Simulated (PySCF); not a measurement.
## Mayer bond orders and bond lengths

C₅H₄O₃.
SMILES with atom numbers: `[O:1]=[C:2]([OH:3])[c:4]1[cH:5][cH:6][cH:7][o:8]1` (hydrogens: H9 on O3; H10 on C5; H11 on C6; H12 on C7)

Structure used (PBE0-D3(BJ)/def2-TZVP), in Å, numbered top down from 1:
```
atom  x, y, z in Å
O1     2.212    1.026   -1.002
C2     1.638    0.031   -0.639
O3     2.184   -1.193   -0.673
C4     0.278    0.036   -0.117
C5    -0.575    1.079    0.085
C6    -1.763    0.519    0.616
C7    -1.539   -0.820    0.696
O8    -0.309   -1.128    0.257
H9     3.074   -1.078   -1.034
H10   -0.357    2.112   -0.129
H11   -2.664    1.036    0.903
H12   -2.143   -1.647    1.030
```

Bond orders from the PBE0/pcSseg-2 density (PySCF). The structure is a single PBE0-D3(BJ)/def2-TZVP conformer in the gas phase; no vibrational or solvent corrections.

**Question.** Where do the orders between heavy atoms depart from those drawn in the SMILES?

**Answer.** The largest departure is 0.457, at O8–C4 (drawn aromatic, 1.043), counting aromatic bonds as 1.5. The bonds drawn aromatic range from 1.04 to 1.58.

**Question.** Set the Mayer orders of the bonds beside their lengths.

**Answer.** 
```tsv
bond	drawn as	length (Å)	Mayer order
O1–C2	double	1.205	1.873
C2–O3	single	1.341	1.111
C2–C4	single	1.457	1.061
C4–C5	aromatic	1.362	1.523
C5–C6	aromatic	1.417	1.323
C6–C7	aromatic	1.359	1.579
C7–O8	aromatic	1.342	1.175
O8–C4	aromatic	1.356	1.043
O3–H9	single	0.967	0.969
C5–H10	single	1.078	1.046
C6–H11	single	1.078	1.022
C7–H12	single	1.078	1.038
```

By pair of heavy elements: C–O: lowest O8–C4 (1.043, 1.356 Å), highest O1–C2 (1.873, 1.205 Å). C–C: lowest C2–C4 (1.061, 1.457 Å), highest C6–C7 (1.579, 1.359 Å).

**Question.** Sum the orders of all bonds at each heavy atom with more than one neighbour and set the sums beside the valence in the SMILES.

**Answer.** C2 4.045 (drawn 4), O3 2.080 (drawn 2), C4 3.627 (drawn 4), C5 3.892 (drawn 4), C6 3.924 (drawn 4), C7 3.792 (drawn 4), O8 2.218 (drawn 2). Orders between atoms that aren't bonded are not in these sums.

Mayer orders depend on the basis set.

The PBE0/pcSseg-2 NMR shielding run behind this (12 atoms in its input) took 38 s on one thread of AMD EPYC 9R45, with a peak memory of 1.5 GiB. The host was shared, so the time is rough.
